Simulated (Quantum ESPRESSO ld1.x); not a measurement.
Species: Md IV. Configuration: [Hg] 5f12 6p5 7s1 (not the ground configuration). Method: scalar-relativistic Kohn-Sham, LDA (Slater exchange, Perdew-Zunger correlation), spin-polarised, spherical densities, point nucleus; open shells are filled with parallel spins first; computed with ld1.x of Quantum ESPRESSO 7.5.

Normalised radial functions P(r) = r R(r), r in bohr:

r           6s up    7s up  7s down
0.001717   0.1248   0.0514   0.0510
0.002346   0.1405   0.0578   0.0574
0.003205   0.1518   0.0625   0.0620
0.004378   0.1541   0.0634   0.0629
0.005934   0.1415   0.0582   0.0578
0.008106   0.1056   0.0434   0.0431
0.01107    0.0404   0.0166   0.0165
0.01513   -0.0527  -0.0217  -0.0216
0.02067   -0.1551  -0.0639  -0.0634
0.02801   -0.2216  -0.0912  -0.0905
0.03827   -0.1927  -0.0792  -0.0786
0.05228   -0.0253  -0.0102  -0.0101
0.07142    0.2146   0.0885   0.0878
0.0968     0.3125   0.1283   0.1273
0.1322     0.0739   0.0293   0.0290
0.1807    -0.3412  -0.1412  -0.1401
0.2468    -0.3595  -0.1447  -0.1436
0.3372     0.2209   0.0974   0.0968
0.457      0.6215   0.2496   0.2476
0.6243     0.1104   0.0098   0.0093
0.8529    -0.8040  -0.3443  -0.3419
1.165     -1.1005  -0.2855  -0.2837
1.592     -0.7179   0.2046   0.2014
2.157     -0.2687   0.6481   0.6418
2.947     -0.0518   0.6829   0.6798
4.026     -0.0044   0.3757   0.3837
5.501     -0.0001   0.1032   0.1119
7.515     0.0000   0.0121   0.0143

6s up: eigenvalue -97.758 eV, 5 radial nodes at r = 0.0128, 0.0541, 0.140, 0.305, 0.648 bohr, <r> = 1.21 bohr, 90 % of the charge inside 1.71 bohr. 7s up: eigenvalue -27.737 eV, 6 radial nodes at r = 0.0128, 0.0541, 0.139, 0.303, 0.629, 1.42 bohr, <r> = 2.79 bohr, 90 % of the charge inside 3.92 bohr. 7s down (empty): eigenvalue -26.438 eV, 6 radial nodes at r = 0.0128, 0.0541, 0.139, 0.303, 0.629, 1.42 bohr, <r> = 2.81 bohr, 90 % of the charge inside 3.97 bohr.

The run behind this needed 2.2 s of wall time on one thread (processor not recorded).
